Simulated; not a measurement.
`CC[SiH]` + `C[CH2][AlH][CH3]` → `C[CH2][AlH][CH2]C` + `C[SiH]` at 298.15 K and 1 bar (formal exchange of groups at a C–C bond).

Gas-phase electronic energies from the program, PBE0-D4/def2-TZVP geometries. CBS: MP2 limit from def2 TZ/QZ plus the TZ coupled-cluster correction, frozen cores. This one scheme is used for every species. Each species was taken in one conformer, which may not be the lowest.

```
            species  CCSD(T)/CBS energy (Eh)  H − E (kJ/mol)  S (J/(mol·K))
          `CC[SiH]`               -368.72354           201.6          291.2
 `C[CH2][AlH][CH3]`               -361.58986           301.2          358.6
`C[CH2][AlH][CH2]C`               -400.84332           381.0          380.6
           `C[SiH]`               -329.46712           122.3          261.2
```

H − E and S are ideal-gas, rigid-rotor, harmonic terms from PBE0-D4/def2-TZVP, for one conformer and one mirror image of each species. 1 Eh = 2625.50 kJ/mol, R = 8.31446 J/(mol·K).

Q: By hand: ΔE, ΔH, ΔS and ΔG.

A: ΔE = (-400.84332) + (-329.46712) − (-368.72354) − (-361.58986) = 0.00296 Eh = 7.8 kJ/mol. Δ(H − E) = 381.0 + 122.3 − 201.6 − 301.2 = 0.5, so ΔH = 8.3 kJ/mol. ΔS = 380.6 + 261.2 − 291.2 − 358.6 = -8.0 J/(mol·K). ΔG = 8.3 − 298.15 × (-8.0)/1000 = 10.7 kJ/mol.

Q: By hand: the equilibrium constant, and the temperature at which ΔG would vanish if ΔH and ΔS stayed fixed.

A: log₁₀ K = −ΔG/(RT ln 10) = -1.9. ΔH and −TΔS have one sign here, so there is no such temperature.

The number of gas molecules stays the same, so ΔS is small and ΔH decides. A doubt of 5 kJ/mol in ΔE shifts log₁₀ K by 0.9 here. Other conformers and mirror images would add mixing entropy, several J/(mol·K) or more a flexible species. Modes under 60 cm⁻¹, often nearly free rotors, make the harmonic entropy too high. These are equilibria of isolated gas molecules and say nothing of rates. Largest T1 diagnostic: 0.012 (customary marks: 0.02 for closed shells, 0.045 for open ones).

ΔS is within the doubt of such terms, so its sign, and with it that verdict, could turn.

Wall-clock times of runs on species here (6 to 16 atoms): PBE0-D4/def2-TZVP relaxation (4 runs), 9 to 31 s each; PBE0-D4/def2-TZVP vibrational analysis (4 runs), 24 s to 5 min each. They ran on 2 to 4 threads of Arm Neoverse V1 or Intel Xeon at 2.8 GHz (where recorded). Some hosts were shared, so the times are rough. The program was a development build.
